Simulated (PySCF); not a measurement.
H$_{2}$Ge, triplet, at a GFN2-xTB geometry (the spin is typed, not shown lowest).

Here is a job for PySCF.
```python
from pyscf import gto, scf, dft

mol = gto.M(
    atom='''
Ge    0.00156420    0.00038405    0.05289050
H    -0.06808960   -1.28693347   -0.83567441
H     0.01803519    1.27464401   -0.85682148
''',
    basis='aug-cc-pvdz',
    spin=2,
    verbose=4,
)

mf = dft.UKS(mol)
mf.xc = 'revpbe'
mf.kernel()
```

Question: What does this run give for the <S^2>, dipole moment, nuclear repulsion energy, number of basis functions, HOMO energy, total energy?

Answer: 
```yaml
"<S^2>": 2.002
dipole_moment: 0.19 D
nuclear_repulsion_energy: 21.8365 Eh
number_of_basis_functions: 54
HOMO energy: -4.54 eV
total_energy: -2077.9170 Eh
```

These values belong to the state on which the SCF converged, which isn't shown to be the lowest.
